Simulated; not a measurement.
Reactions of AlH3OS2, SMILES `[OH][Al]([SH])[SH]`.

Program: an electronic-structure code. Geometries: PBE0-D4/def2-TZVP. ΔE: electronic, gas phase. CCSD(T)/CBS adds triple-zeta CCSD(T) − MP2 to the extrapolated MP2 energy (def2 sets, frozen cores). This one scheme is used for every species, atoms too. Functionals use def2-TZVPP. Open shells (•) are unrestricted, without spin–orbit coupling. Spin–orbit coupling would lower the free atoms: a little for Al, O, S. Each species was taken in one conformer, which may not be the lowest.

```
                                                        reaction  MP2/CBS(def2) (kJ/mol)  B2PLYP (kJ/mol)  CCSD(T)/CBS(def2) (kJ/mol)
         `[OH][Al]([SH])[SH]` + H₂S → `[SH][Al]([SH])[SH]` + H₂O                      17               28                          19
         `[OH][Al]([SH])[SH]` + H₂O → `[OH][Al]([OH])[SH]` + H₂S                     -18              -28                         -19
  `[OH][Al]([SH])[SH]` + `CCBS` → `C[CH2][Al]([OH])[SH]` + `SBS`                      43               42                          44
                `[OH][Al]([SH])[SH]` → `[SH][Al][SH]`• + `[OH]`•                     579              532                         549
               `[OH][Al]([SH])[SH]` + H₂ → `[SH][AlH][SH]` + H₂O                     119              113                         111
                   `[OH][Al]([SH])[SH]` → Al• + 3 H• + O• + 2 S•                    2409             2294                        2351
         `[OH][Al]([SH])[SH]` + HCl → `[OH][Al]([SH])[Cl]` + H₂S                     -53              -55                         -52
          `[OH][Al]([SH])[SH]` + H–F → `[OH][Al]([F])[SH]` + H₂S                     -66              -78                         -69
        `[OH][Al]([SH])[SH]` + NH₃ → `[NH2][Al]([SH])[SH]` + H₂O                      43               49                          43
`[OH][Al]([SH])[SH]` + silanol → `[OH][Al]([SH])[O][SiH3]` + H₂S                     -46              -53                         -49
```

Largest T1 diagnostic: 0.018, for Al•.

Wall times of runs on species here (2 to 12 atoms): PBE0-D4/def2-TZVPP single point (20 runs), 0.05 to 6.5 s each on 2 to 4 threads, plus one NVIDIA H100 GPU for one of the runs; PBE0-D4/def2-TZVP vibrational analysis (19 runs), 0.15 s to 4.3 min each on 2 to 4 threads, plus one NVIDIA H100 GPU for one of the runs. They ran on AMD EPYC 7R13 or Intel Xeon 6975P-C (where recorded). Some hosts and some GPUs were shared, and the program was a development build.
